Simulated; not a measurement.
Reactions of H5NO3Si, SMILES `N[Si](O)(O)O`.

Computed with an electronic-structure code on PBE0-D4/def2-TZVP structures; ΔE is electronic, products minus reactants. CCSD(T)/CBS is the MP2 limit (def2-TZVPP, def2-QZVPP) plus CCSD(T) − MP2 in def2-TZVPP, frozen cores. This one scheme is used for every species. Functionals use def2-TZVPP. def2 core potentials past Kr. For Te outer-core shells are correlated without core-valence functions, which leaves a few kJ/mol of doubt a bond. Each species was taken in one conformer, which may not be the lowest.

```csv
reaction,PBE-D4 (kcal/mol),CCSD/CBS(def2) (kcal/mol),CCSD(T)/CBS(def2) (kcal/mol)
`N[Si](O)(O)O` + `CN[Si](N)(F)F` → `CN([Si](N)(O)O)[Si](N)(F)F` + H₂O,10.7,12.6,11.4
`N[Si](O)(O)O` + H₂Te → `N[Si](O)(O)[TeH]` + H₂O,9.4,13.2,12.1
`N[Si](O)(O)O` + H₂ → `N[SiH](O)O` + H₂O,22.5,23.3,23.7
`N[Si](O)(O)O` → `NO` + `O[Si]O`,123.3,135.3,134.3
`N[Si](O)(O)O` + CH₃OH → `CO[Si](N)(O)O` + H₂O,0.1,-0.5,-0.8
`N[Si](O)(O)O` → hydrogen peroxide + `N[Si]O`,157.1,173.0,171.3
```

Largest T1 diagnostic: 0.015, for `O[Si]O`.

Wall times of runs on species here: PBE0-D4/def2-TZVP vibrational analysis (11 runs), 0.15 s to 3.4 min each. They ran on 2 to 4 threads of AMD EPYC 7R13 or AMD EPYC 9R45 (where recorded). Some shared hosts; development build.
